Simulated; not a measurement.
All-electron atom: Ti I in [Ar] 3d2 4s2. All-electron calculation, scalar-relativistic Kohn-Sham, PBE, spin-unpolarised, spherical densities, finite nucleus; Fermi nuclear charge, rms radius 3.5921 fm. Program: a radial shooting solver on a logarithmic mesh with Libxc functionals.

Normalised radial functions P(r) = r R(r), r in bohr:

r            2p
0.01076  0.0354
0.01434  0.0600
0.01898  0.0992
0.02511  0.1617
0.03349  0.2618
0.04432  0.4071
0.05864  0.6119
0.07821  0.8885
0.1035   1.2050
0.1369   1.5200
0.1826   1.7532
0.2416   1.7884
0.3197   1.5733
0.4264   1.1347
0.5642   0.6501
0.7465   0.2774
0.9956   0.0777
1.317    0.0137
1.743    0.0013
2.325    0.0000
3.076    0.0000
4.07     0.0000
5.428    0.0000
7.182    0.0000
9.503    0.0000
12.67    0.0000
16.77    0.0000

2p: eigenvalue -444.26 eV, 0 radial nodes, <r> = 0.290 bohr, 90 % of the charge inside 0.477 bohr.

The calculation behind this took 0.13 s (wall time) on one thread of Arm Neoverse N1. The host was shared with other jobs.
